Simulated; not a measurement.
Pulling on the Si3–H4 bond in H4MgSi (SMILES [MgH][SiH3]) (multiplicity 1 held, fragments rigid). Energies count from the point at 1.491 Å.
Geometry at that point (charge 0, multiplicity 1):
| atom | x (Å) | y (Å) | z (Å) |
|---|---|---|---|
| Mg | -1.2739 | -0.6992 | -0.1785 |
| H | -2.7546 | -1.5120 | -0.3860 |
| Si | 0.9718 | 0.5334 | 0.1362 |
| H | 1.6131 | 0.2497 | 1.4524 |
| H | 0.8377 | 2.0169 | 0.0636 |
| H | 1.9863 | 0.1688 | -0.8943 |

Restricted levels (R-, RO-) in cc, def2 and unpolarised 6-31G sets keep to the state of the molecule at rest. Active spaces are followed from a long bond inwards. Curves can end on different states.

Cores are frozen in the correlated methods.

Run with an electronic-structure code (Gaussian orbitals).

R-PBE/def2-TZVPP gives 457.1 kJ/mol for the energy at R = 4.772 Å.

Question: How do the other levels lie against it? Give each less PBE: R-r2SCAN/def2-TZVPP, R-wB97X-V/def2-TZVPP, R-MP2/def2-TZVPP, R-CCSD(T)/def2-TZVPP, SC-NEVPT2 on CASSCF(2,2)/def2-TZVPP, FIC-MRCISD+Q on CASSCF(2,2)/def2-TZVPP.

Answer: R-r2SCAN/def2-TZVPP 33.4; R-wB97X-V/def2-TZVPP 157.3; R-MP2/def2-TZVPP 57.4; R-CCSD(T)/def2-TZVPP -160.0; SC-NEVPT2 on CASSCF(2,2)/def2-TZVPP -108.7; FIC-MRCISD+Q on CASSCF(2,2)/def2-TZVPP -92.0 kJ/mol. 3 of 6 lie above PBE; the widest gap is to R-CCSD(T)/def2-TZVPP. That value lies well below both multireference levels because restricted coupled cluster breaks down at so long a bond (T1 is 0.13), where its curve typically turns over: this is a failure of the method and not the bond's true energy.

Doubts at one or more of the structures used: a restricted determinant that unrestricted orbitals would lower (R-PBE/def2-TZVPP, R-r2SCAN/def2-TZVPP, R-wB97X-V/def2-TZVPP, R-MP2/def2-TZVPP, R-CCSD(T)/def2-TZVPP); other coupled-cluster roots lie near (R-CCSD(T)/def2-TZVPP); T1 above 0.05 (R-CCSD(T)/def2-TZVPP).

The program is a quantum-chemistry and plane-wave code.
